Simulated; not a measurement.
Reactions of `CC[O][SbH][CH3]`.

Gas-phase electronic energies from the program, PBE0-D4/def2-TZVP geometries. CCSD(T)/CBS adds triple-zeta CCSD(T) − MP2 to the extrapolated MP2 energy (def2 sets, frozen cores). DFT in def2-TZVPP. B3LYP here is the variant with VWN-RPA as its local correlation; programs differ in this. Elements past krypton have def2 core potentials. For Ge, Sb, Sn outer-core shells are correlated without core-valence functions, which leaves a few kJ/mol of doubt a bond. Scalar relativity is left out up to krypton. Each species was taken in one conformer, which may not be the lowest. Close contacts that the SMILES don't draw, and that count in the energies: H···B 1.38 Å in `B[SiH2][SbH][CH3]`.

```tsv
reaction	B3LYP-D4 (kJ/mol)	HF/CBS(def2) (kJ/mol)	CCSD(T)/CBS(def2) (kJ/mol)
`CC[O][SbH][CH3]` + `C[NH][AlH2]` → `CC[N](C)[AlH2]` + `[CH3][SbH][OH]`	-10	-2	-16
`CC[O][SbH][CH3]` + `CBCO` → `[CH3][SbH][CH2]O` + `CBOCC`	-108	-105	-109
`CC[O][SbH][CH3]` + `[OH][Al]([F])[F]` → `[CH3][SbH][OH]` + `CC[O][Al]([F])[F]`	6	-2	9
`CC[O][SbH][CH3]` + `OC([SiH3])(S)S` → `CC[O][SbH][SiH3]` + `CC(O)(S)S`	-39	-49	-37
`CC[O][SbH][CH3]` + `[CH3][SnH]([NH2])[F]` → `[CH3][SbH][NH2]` + `CC[O][SnH]([CH3])[F]`	-2	-4	-3
`CC[O][SbH][CH3]` + `B[SiH2]C#N` → `B[SiH2][SbH][CH3]` + `CCOC#N`	38	120	42
`CC[O][SbH][CH3]` + `[BH2][GeH]([CH3])[F]` → `[BH2][SbH][CH3]` + `CC[O][GeH]([CH3])[F]`	-56	-72	-62
`CC[O][SbH][CH3]` + `[SiH3][SbH2]` → `CC[SiH2][SbH2]` + `[CH3][SbH][OH]`	-65	-58	-73
`CC[O][SbH][CH3]` + `C[S][SnH3]` → `C[S][SbH][CH3]` + `CC[O][SnH3]`	0	-2	-1
`CC[O][SbH][CH3]` + `CC[O][GeH]([O]C)[O]C` → `[CH3][SbH2]` + `CC[O][Ge]([O]C)([O]C)[O]CC`	-32	-43	-34
```

Largest T1 diagnostic: 0.015, for `[BH2][SbH][CH3]`.

Wall-clock times of runs on species here (5 to 27 atoms): PBE0-D4/def2-TZVPP single point (29 runs), 1.2 to 9 s each on 2 to 11 threads, plus one NVIDIA H100 GPU for 6 of the runs; PBE0-D4/def2-TZVP vibrational analysis (18 runs), 28 s to 5 min each on 2 to 4 threads. They ran on various AMD EPYC, Arm Neoverse and Intel Xeon processors (where recorded). Some hosts and some GPUs were shared, and the program was a development build.
